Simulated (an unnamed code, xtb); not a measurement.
Stretching the C4–H5 bond in CH4GeO (SMILES C[O][GeH]) (multiplicity 1 held, fragments rigid). Energies count from the point at 1.093 Å.
Geometry at that point (charge 0, multiplicity 1):
```xyz
7

Ge    -0.30918    -0.44039     0.61327
H     -1.33901    -0.76162    -0.60196
O      0.73620     0.65344    -0.33645
C      0.60187     1.03364    -1.69533
H      0.49970     2.12004    -1.75661
H      1.50211     0.74098    -2.24156
H     -0.26985     0.56371    -2.16085
```

Restricted levels (R-, RO-) in cc, def2 and unpolarised 6-31G sets keep to the state of the molecule at rest. U- levels take the lowest unrestricted solution at each point, which mixes spins at long bonds. Levels need not reach the same state.

Frozen-core correlation. Filled d and f shells under p-block atoms count as core.

Programs: the unnamed code with Gaussian orbitals; xtb for the GFN methods.  The GFN methods have no spin term and hold the electronic entropy of 300 K.

### Question
One of these levels gives 5.293 eV for the energy at R = 3.497 Å. Which one is it?
(A) R-CCSD(T)/cc-pVDZ
(B) GFN2-xTB
(C) U-MP2/cc-pVDZ

### Answer
B, GFN2-xTB. The others give 4.525 (U-MP2/cc-pVDZ), 3.922 (R-CCSD(T)/cc-pVDZ). At so long a bond CCSD(T) on a closed-shell reference breaks down and here falls below U-CCSD(T), so its value is a failure of the method and not the bond's true energy.

Doubts at one or more of the structures used: a spin-contaminated determinant (U-MP2/cc-pVDZ); other coupled-cluster roots lie near (R-CCSD(T)/cc-pVDZ); T1 above 0.05 (R-CCSD(T)/cc-pVDZ); a restricted determinant that unrestricted orbitals would lower (R-CCSD(T)/cc-pVDZ).
